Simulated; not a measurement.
Species: Db. Configuration: [Rn] 5f14 6d3.5 7s1.5 (fractional occupations, a model configuration). Calculated with a radial shooting solver on a logarithmic mesh with Libxc functionals: Dirac Kohn-Sham, LDA (Slater exchange, Perdew-Wang correlation), spin-unpolarised, spherical densities, point nucleus; open shells fill j = l - 1/2 first.

Unscreened Slater integrals over Kohn-Sham orbitals (eV). Large and small components are both included. Empty in this configuration: 6d5/2.

integral,value
"F0(6d3/2,6d3/2)",9.9711
"F2(6d3/2,6d3/2)",4.9866
"F0(6d3/2,7s1/2)",8.5227
"G2(6d3/2,7s1/2)",3.3298
"F0(6d3/2,5f7/2)",13.010
"F2(6d3/2,5f7/2)",3.5707
"G3(6d3/2,5f7/2)",1.2814
"G5(6d3/2,5f7/2)",0.97670
"F0(6d3/2,5f5/2)",13.050
"F2(6d3/2,5f5/2)",3.4655
"G1(6d3/2,5f5/2)",1.4915
"G3(6d3/2,5f5/2)",1.1800
"F0(6d3/2,6d5/2)",9.3890
"F2(6d3/2,6d5/2)",4.6301
"G2(6d3/2,6d5/2)",4.6061
"G4(6d3/2,6d5/2)",2.9670
"F0(7s1/2,7s1/2)",7.7557
"F0(7s1/2,5f7/2)",9.9645
"G3(7s1/2,5f7/2)",0.42203
"F0(7s1/2,5f5/2)",9.9843
"G3(7s1/2,5f5/2)",0.39883
"F0(7s1/2,6d5/2)",8.1738
"G2(7s1/2,6d5/2)",3.5051
"F0(5f7/2,5f7/2)",26.940
"F2(5f7/2,5f7/2)",13.439
"F4(5f7/2,5f7/2)",8.8293
"F6(5f7/2,5f7/2)",6.5080
"F0(5f7/2,5f5/2)",27.334
"F2(5f7/2,5f5/2)",13.642
"F4(5f7/2,5f5/2)",8.9681
"G2(5f7/2,5f5/2)",13.611
"G4(5f7/2,5f5/2)",8.9515
"G6(5f7/2,5f5/2)",6.6013
"F0(5f7/2,6d5/2)",11.814
"F2(5f7/2,6d5/2)",2.9162
"F4(5f7/2,6d5/2)",1.3784
"G1(5f7/2,6d5/2)",1.2075
"G3(5f7/2,6d5/2)",0.95502
"G5(5f7/2,6d5/2)",0.73278
"F0(5f5/2,5f5/2)",27.744
"F2(5f5/2,5f5/2)",13.867
"F4(5f5/2,5f5/2)",9.1256
"F0(5f5/2,6d5/2)",11.845
"F2(5f5/2,6d5/2)",2.8232
"F4(5f5/2,6d5/2)",1.3111
"G1(5f5/2,6d5/2)",1.0784
"G3(5f5/2,6d5/2)",0.87500
"G5(5f5/2,6d5/2)",0.67719
"F0(6d5/2,6d5/2)",8.8906
"F2(6d5/2,6d5/2)",4.3740
"F4(6d5/2,6d5/2)",2.8050

The calculation behind this took 0.34 s (wall time) on one thread (processor not recorded).
